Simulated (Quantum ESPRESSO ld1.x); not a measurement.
The run below uses ld1.x (Quantum ESPRESSO 7.5).

```
 &input
    zed=90.0,
    iswitch=1,
    rel=2,
    dft='BLYP',
    config='[Kr] 4d10 4f14 5s2 5p3',
    rel_dist='average',
    verbosity='high',
    lsmall=.true.,
    prefix='ld1',
    max_out_wfc=37,
    file_charge='ld1.rho',
 /
```

Command: `OMP_NUM_THREADS=1 ld1.x < ld1.in > ld1.out`

It prints (banner and zero overlaps left out):

```
     Program LD1 v.7.5 starts

     --------------------------- All-electron run ----------------------------

     dirac relativistic calculation

     atomic number is 90.00
     dft =BLYP   lsd =0 sic =0 latt =0  beta=0.20 tr2=1.0E-14
     Exchange-correlation= BLYP
                           (   1   3   1   3   0   0   0)
     mesh =2139 r(mesh) =  99.90206 a.u. xmin = -8.00 dx = 0.00800
     1 Ry =  13.60569312 eV, c = 137.03599908

     n l j   nl                  e(Ry)          e(Ha)          e(eV)
     Spin orbit split results
     1 0 0.5 1S 1( 2.00)   -8119.389067966   -4059.694533983-110469.9160049
     2 0 0.5 2S 1( 2.00)   -1541.881543903    -770.940771951 -20978.3671183
     2 1 0.5 2P 1( 2.00)   -1487.293319044    -743.646659522 -20235.6564828
     2 1 1.5 2P 1( 4.00)   -1234.626461094    -617.313230547 -16797.9487512
     3 0 0.5 3S 1( 2.00)    -420.133622395    -210.066811198  -5716.2091370
     3 1 0.5 3P 1( 2.00)    -395.433449672    -197.716724836  -5380.1461668
     3 1 1.5 3P 1( 4.00)    -337.427215087    -168.713607544  -4590.9311398
     4 0 0.5 4S 1( 2.00)    -138.370573527     -69.185286764  -1882.6275607
     4 1 0.5 4P 1( 2.00)    -127.304164511     -63.652082255  -1732.0613956
     4 1 1.5 4P 1( 4.00)    -112.137284554     -56.068642277  -1525.7054813
     3 2 1.5 3D 1( 4.00)    -298.190800219    -149.095400110  -4057.0925199
     3 2 2.5 3D 1( 6.00)    -286.270891530    -143.135445765  -3894.9139002
     4 2 1.5 4D 1( 4.00)     -94.447638724     -47.223819362  -1285.0255887
     4 2 2.5 4D 1( 6.00)     -91.608504804     -45.804252402  -1246.3972038
     4 3 2.5 4F 1( 6.00)     -68.390414082     -34.195207041   -930.4989866
     4 3 3.5 4F 1( 8.00)     -67.646467216     -33.823233608   -920.3770738
     5 0 0.5 5S 1( 2.00)     -61.289433961     -30.644716980   -833.8852302
     5 1 0.5 5P 1( 1.00)     -56.730974392     -28.365487196   -771.8642281
     5 1 1.5 5P 1( 2.00)     -52.322617014     -26.161308507   -711.8854705
     Averaged results
     1 0     1S 1( 2.00)   -8119.389067966   -4059.694533983-110469.9160049
     2 0     2S 1( 2.00)   -1541.881543903    -770.940771951 -20978.3671183
     2 1     2P 1( 6.00)   -1318.848747077    -659.424373539 -17943.8513284
     3 0     3S 1( 2.00)    -420.133622395    -210.066811198  -5716.2091370
     3 1     3P 1( 6.00)    -356.762626615    -178.381313308  -4854.0028155
     4 0     4S 1( 2.00)    -138.370573527     -69.185286764  -1882.6275607
     4 1     4P 1( 6.00)    -117.192911206     -58.596455603  -1594.4907861
     3 2     3D 1(10.00)    -291.038855006    -145.519427503  -3959.7853481
     4 2     4D 1(10.00)     -92.744158372     -46.372079186  -1261.8485578
     4 3     4F 1(14.00)     -67.965301587     -33.982650794   -924.7150364
     5 0     5S 1( 2.00)     -61.289433961     -30.644716980   -833.8852302
     5 1     5P 1( 3.00)     -53.792069473     -26.896034737   -731.8783897

     final scf error:  4.3E-15 reached in  26 iterations

     Etot =  -52572.243406 Ry,  -26286.121703 Ha, -715281.810568 eV

     Ekin =   63863.299941 Ry,   31931.649971 Ha,  868904.460820 eV
     Encl = -132131.494679 Ry,  -66065.747340 Ha,-1797740.568490 eV
     Eh   =   16569.640070 Ry,    8284.820035 Ha,  225441.437955 eV
     Exc  =    -873.688738 Ry,    -436.844369 Ha,  -11887.140852 eV

     normalization and overlap integrals

     s(1S/1S) =  1.000000  <r> =   0.0141  <r2> =    0.0003  r(max) =   0.0085
     LC norm =  0.87872040 + SC norm =  0.12127960 =  1.00000000
     s(2S/2S) =  1.000000  <r> =   0.0584  <r2> =    0.0041  r(max) =   0.0500
     LC norm =  0.97154120 + SC norm =  0.02845880 =  1.00000000
     s(2P/2P) =  1.000000  <r> =   0.0474  <r2> =    0.0028  r(max) =   0.0366
     LC norm =  0.97144033 + SC norm =  0.02855967 =  1.00000000
     s(2P/2P) =  1.000000  <r> =   0.0574  <r2> =    0.0040  r(max) =   0.0447
     LC norm =  0.97564953 + SC norm =  0.02435047 =  1.00000000
     s(3S/3S) =  1.000000  <r> =   0.1519  <r2> =    0.0265  r(max) =   0.1414
     LC norm =  0.99025149 + SC norm =  0.00974851 =  1.00000000
     s(3P/3P) =  1.000000  <r> =   0.1428  <r2> =    0.0239  r(max) =   0.1316
     LC norm =  0.99030348 + SC norm =  0.00969652 =  1.00000000
     s(3P/3P) =  1.000000  <r> =   0.1608  <r2> =    0.0300  r(max) =   0.1484
     LC norm =  0.99153887 + SC norm =  0.00846113 =  1.00000000
     s(4S/4S) =  1.000000  <r> =   0.3296  <r2> =    0.1227  r(max) =   0.3148
     LC norm =  0.99646121 + SC norm =  0.00353879 =  1.00000000
     s(4P/4P) =  1.000000  <r> =   0.3281  <r2> =    0.1226  r(max) =   0.3098
     LC norm =  0.99656037 + SC norm =  0.00343963 =  1.00000000
     s(4P/4P) =  1.000000  <r> =   0.3630  <r2> =    0.1496  r(max) =   0.3438
     LC norm =  0.99702733 + SC norm =  0.00297267 =  1.00000000
     s(3D/3D) =  1.000000  <r> =   0.1387  <r2> =    0.0226  r(max) =   0.1149
     LC norm =  0.99164490 + SC norm =  0.00835510 =  1.00000000
     s(3D/3D) =  1.000000  <r> =   0.1441  <r2> =    0.0242  r(max) =   0.1186
     LC norm =  0.99195810 + SC norm =  0.00804190 =  1.00000000
     s(4D/4D) =  1.000000  <r> =   0.3594  <r2> =    0.1486  r(max) =   0.3329
     LC norm =  0.99722546 + SC norm =  0.00277454 =  1.00000000
     s(4D/4D) =  1.000000  <r> =   0.3697  <r2> =    0.1570  r(max) =   0.3410
     LC norm =  0.99733859 + SC norm =  0.00266141 =  1.00000000
     s(4F/4F) =  1.000000  <r> =   0.3567  <r2> =    0.1482  r(max) =   0.2906
     LC norm =  0.99766046 + SC norm =  0.00233954 =  1.00000000
     s(4F/4F) =  1.000000  <r> =   0.3616  <r2> =    0.1521  r(max) =   0.2953
     LC norm =  0.99770591 + SC norm =  0.00229409 =  1.00000000
     s(5S/5S) =  1.000000  <r> =   0.6514  <r2> =    0.4726  r(max) =   0.6365
     LC norm =  0.99869314 + SC norm =  0.00130686 =  1.00000000
     s(5P/5P) =  1.000000  <r> =   0.6684  <r2> =    0.4992  r(max) =   0.6519
     LC norm =  0.99876058 + SC norm =  0.00123942 =  1.00000000
     s(5P/5P) =  1.000000  <r> =   0.7228  <r2> =    0.5832  r(max) =   0.7062
     LC norm =  0.99888430 + SC norm =  0.00111570 =  1.00000000

     LC charge = 64.30020689 + SC charge =  0.69979311 = 65.00000000

     ------------------------ End of All-electron run ------------------------
```

Run on one thread of a shared host, so times are rough (Intel(R) Xeon(R) Processor @ 2.60GHz): 0.83 s of CPU time, 0.86 s wall, 26 iterations on 2139 mesh points.
